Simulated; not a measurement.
The numbers below are computed, except where a source is named.
Rn II, 85 electrons, occupied as [Hg] 6p5 (the NIST ground configuration).

Level of theory: scalar-relativistic Kohn-Sham, LDA (Slater exchange, VWN5 correlation), spin-polarised, spherical densities, finite nucleus; open shells are filled with parallel spins first (spin-orbit coupling, left out, can overturn this in heavy ions); Fermi nuclear charge, rms radius 5.6915 fm; hard spherical wall at 3.5 bohr (a radial shooting solver on a logarithmic mesh with Libxc functionals).

Energy parts (eV):
| part | energy |
|---|---|
| total | -640390.03 |
| kinetic | 733742.73 |
| electron-nucleus | -1606546.99 |
| Hartree | 243505.10 |
| exchange-correlation | -11090.87 |

Orbitals (lengths in bohr, moments of r in powers of bohr; r(90%) holds 90 % of the orbital's charge):
| orbital | occ. | eigenvalue (eV) | <r> | r(90%) |
|---|---|---|---|---|
| 1s up | 1 | -98476.56 | 0.01505 | 0.0277 |
| 1s down | 1 | -98476.53 | 0.01505 | 0.0277 |
| 2s up | 1 | -17935.84 | 0.06330 | 0.0986 |
| 2s down | 1 | -17935.83 | 0.06330 | 0.0986 |
| 2p up | 3 | -15222.35 | 0.05801 | 0.0948 |
| 2p down | 3 | -15222.32 | 0.05801 | 0.0948 |
| 3s up | 1 | -4398.824 | 0.1633 | 0.240 |
| 3s down | 1 | -4398.803 | 0.1633 | 0.240 |
| 3p up | 3 | -3631.192 | 0.1660 | 0.248 |
| 3p down | 3 | -3631.168 | 0.1660 | 0.248 |
| 3d up | 5 | -2892.528 | 0.1506 | 0.233 |
| 3d down | 5 | -2892.506 | 0.1506 | 0.233 |
| 4s up | 1 | -1048.059 | 0.3570 | 0.511 |
| 4s down | 1 | -1048.025 | 0.3570 | 0.511 |
| 4p up | 3 | -796.5569 | 0.3820 | 0.553 |
| 4p down | 3 | -796.5200 | 0.3820 | 0.553 |
| 4d up | 5 | -519.5734 | 0.3990 | 0.592 |
| 4d down | 5 | -519.5331 | 0.3990 | 0.592 |
| 4f up | 7 | -217.4542 | 0.4074 | 0.639 |
| 4f down | 7 | -217.4109 | 0.4073 | 0.639 |
| 5s up | 1 | -202.4184 | 0.7691 | 1.09 |
| 5s down | 1 | -202.3271 | 0.7691 | 1.09 |
| 5p up | 3 | -128.8183 | 0.8723 | 1.25 |
| 5p down | 3 | -128.7164 | 0.8719 | 1.25 |
| 5d up | 5 | -47.7691 | 1.085 | 1.61 |
| 5d down | 5 | -47.5818 | 1.083 | 1.61 |
| 6s up | 1 | -24.2113 | 1.758 | 2.46 |
| 6s down | 1 | -23.6174 | 1.755 | 2.45 |
| 6p up | 3 | -7.3065 | 1.972 | 2.68 |
| 6p down | 2 | -6.6506 | 1.971 | 2.68 |
| 5f up | 0 | 14.7344 | 1.814 | 2.62 |
| 6d up | 0 | 15.2319 | 2.155 | 2.86 |
| 5f down | 0 | 15.2815 | 1.808 | 2.62 |
| 6d down | 0 | 15.8527 | 2.157 | 2.86 |
| 7s up | 0 | 31.0048 | 2.169 | 3.00 |
| 7s down | 0 | 31.4666 | 2.171 | 3.00 |

The highest occupied level is 6p down at -6.651 eV. The density falls to 0.001 e/bohr^3 at r = 3.30 bohr. Spin moment in Bohr magnetons: 1.

Time and hardware: the run behind this took 0.28 s of wall time on one thread (processor not recorded).
